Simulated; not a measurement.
Isomers of C₃H₄AgIN₂ (singlet), relaxed with PBE-D4/def2-SVP; total energies from the program at RPA@PBE/def2-TZVP.

| isomer | description | energy (Eh) |
| --- | --- | --- |
| A | Ag(IH)I (C3H4AgIN2) | -670.25755 |
| B | Ag(pzH)I (C3H4AgIN2) | -670.25018 |

In the def2 sets Ag, I take a core potential; there is no spin–orbit coupling. Correlated methods freeze 9 core orbitals; core or outer-core shells of Ag, I are correlated, in sets that lack core-valence functions.

Question: Work out the relative energies (1 Eh = 2625.5 kJ/mol) and the Boltzmann populations at 1200 K from electronic energies alone (R = 8.314 J/mol/K).

Answer: ΔE: A 0.0, B 19.3 kJ/mol. RT = 9.98 kJ/mol. Factors exp(−ΔE/RT): A 1, B 0.145; sum 1.145. Populations: A 87.3 %, B 12.7 %. Zero-point energy, vibrational entropy and symmetry numbers are left out and can shift these; an error of 4 kJ/mol changes a ratio by a factor of 1.5. Over the other density-functional and correlated levels in def2 sets, the gap between A and B ranges from 17 to 19 kJ/mol.

Time and hardware: of two timed runs behind this (inputs of 11 atoms), the shorter needed 7 s of wall time and the longer 7.5 s, on 4 threads of Intel Xeon 6975P-C. The hosts were shared, so the times are rough. The program was a development build.
